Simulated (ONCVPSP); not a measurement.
**Transferability test, ONCV potential for Pu (Z = 94)**

- Element: Pu
- Generator: ONCVPSP 4.0.1
- Type: optimised norm-conserving Vanderbilt (ONCV)
- Functional: LDA (Perdew-Wang 92)
- Relativity: scalar-relativistic
- Frozen core: [Xe] 4f14 5d10
- Valence charge: 16
- Reference configuration: 5f6 6s2 6p6 7s1 7p1
- Partial waves: 6s+7s: rc 1.90 bohr, ncon 3, nbas 8, qcut 5.5 1/bohr, 2 projectors; 6p+7p: rc 3.05 bohr, ncon 4, nbas 7, qcut 4.3 1/bohr, 2 projectors; d scattering state at 0.32 Ha: rc 2.80 bohr, ncon 4, nbas 8, qcut 3.2 1/bohr, 2 projectors, debl 2.8 Ha; 5f: rc 1.65 bohr, ncon 4, nbas 9, qcut 9.9 1/bohr, 3 projectors, debl 2.4 Ha
- Local potential: polynomial inside 1.45 bohr (lpopt 4, dvloc0 4 Ha)
- Core correction: Teter function, parameters optimised by the program

In the d channel the program set the typed energies aside and used 0.050, 2.850 Ha.

Energies are relative to the spin-unpolarised reference configuration 5f6 6s2 6p6 7s1 7p1; without spin polarisation the order of configurations can differ from experiment.

(1) Give the all-electron excitation energy and the error of the potential for: 5f6 6s2 6p6 7s2 7p0; 5f6 6s2 6p6 7s1 7p0; 5f6 6s2 6p6 7s0 7p0; 5f6 6s2 6p6 6d1 7s1 7p0.

Answers

(1)

```
  valence configuration  charge  ΔE all-electron (eV)  error AE − PS (meV)
    5f6 6s2 6p6 7s2 7p0       0                -3.124                 +1.8
    5f6 6s2 6p6 7s1 7p0      +1                 3.447                 -2.6
    5f6 6s2 6p6 7s0 7p0      +2                15.423                  -11
5f6 6s2 6p6 6d1 7s1 7p0       0                -0.539                 -6.5
```

Cost: the ONCVPSP run behind this took 12 s of wall time on one thread (processor not recorded).
